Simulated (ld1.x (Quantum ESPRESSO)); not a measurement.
Ag (Z = 47) PAW: all-electron and pseudo phase curves

ld1.x (Quantum ESPRESSO) 7.5 input, shortened:

```
&input
   title='Ag', zed=47., rel=1, dft='PBESOL', iswitch=3,
   config='[Kr] 4d10 5s1 5p0'
 /
 &inputp
   pseudotype=3, lpaw=.true., tm=.true., lloc=-2, rcloc=1.40,
   nlcc=.true., new_core_ps=.true., rcore=0.85,
   which_augfun='PSQ', rmatch_augfun_nc=.true.
 /
6
5S  1  0   1.00   0.00  2.15  2.95  0.0
5S  1  0   0.00   0.85  2.15  2.95  0.0
5P  2  1   0.00   0.00  2.35  3.20  0.0
5P  2  1   0.00   0.55  2.35  3.20  0.0
4D  3  2  10.00   0.00  0.95  1.20  0.0
4D  3  2   0.00   2.05  0.95  1.20  0.0
 &test
   configts(1)='4d10 5s1 5p0'
 /
```

The phase is arctan(r·u′/u) with u = r·R(r), unwrapped; energies in Ry, scanned from -3 to 5 Ry. A pole is an energy at which the radial function vanishes at the test radius. The pseudo phase is shifted by a multiple of π to meet the all-electron one at the reference energy, and phase errors are pseudo minus all-electron; the curves can meet again beyond the range given. Levels narrower than the energy grid can be missing from the lists of poles. Where the grid stepped over a known ghost or core level, its pole and its step of π were put in at the level’s energy.

For each channel, where are the poles, and over which energies does the pseudopotential scatter like the atom?

| channel | radius (bohr) | reference energy (Ry) | poles, all-electron | poles, pseudo | unbroken range about the reference energy with phases within 0.05 rad | phase error 1 Ry above the reference energy (rad) |
| --- | --- | --- | --- | --- | --- | --- |
| s | 3.51 | -0.32 | 0.28, 4.52 | -1.76, 0.28, 4.44 | above -1.7 | +0.000 |
| p | 3.51 | -0.05 | 1.04 | 1.03, 2.52 | below 2.1 | -0.000 |
| d | 3.51 | -0.55 | -0.50, 2.49 | -0.50, 2.49 | the whole range | +0.000 |

Note: ghost state, extra bound levels that the all-electron valence spectrum of the same l lacks: s at -24.0 eV. A true bound ghost makes a file unfit for plane-wave use.

Phases in the s channel:

| E (Ry) | all-electron | pseudo |
| --- | --- | --- |
| -3.00 | 1.392 | 4.533 |
| -2.52 | 1.371 | 4.512 |
| -2.04 | 1.341 | 4.481 |
| -1.56 | 1.290 | 1.292 |
| -1.08 | 1.176 | 1.176 |
| -0.60 | 0.614 | 0.615 |
| -0.12 | -1.309 | -1.309 |
| 0.36 | -1.600 | -1.600 |
| 0.84 | -1.725 | -1.725 |
| 1.32 | -1.871 | -1.871 |
| 1.80 | -2.259 | -2.258 |
| 2.28 | -3.785 | -3.784 |
| 2.76 | -4.406 | -4.407 |
| 3.24 | -4.565 | -4.567 |
| 3.72 | -4.640 | -4.643 |
| 4.20 | -4.687 | -4.692 |
| 4.68 | -4.724 | -4.731 |

Timing: the run behind this needed 3.1 s of wall time on one thread (processor not recorded).
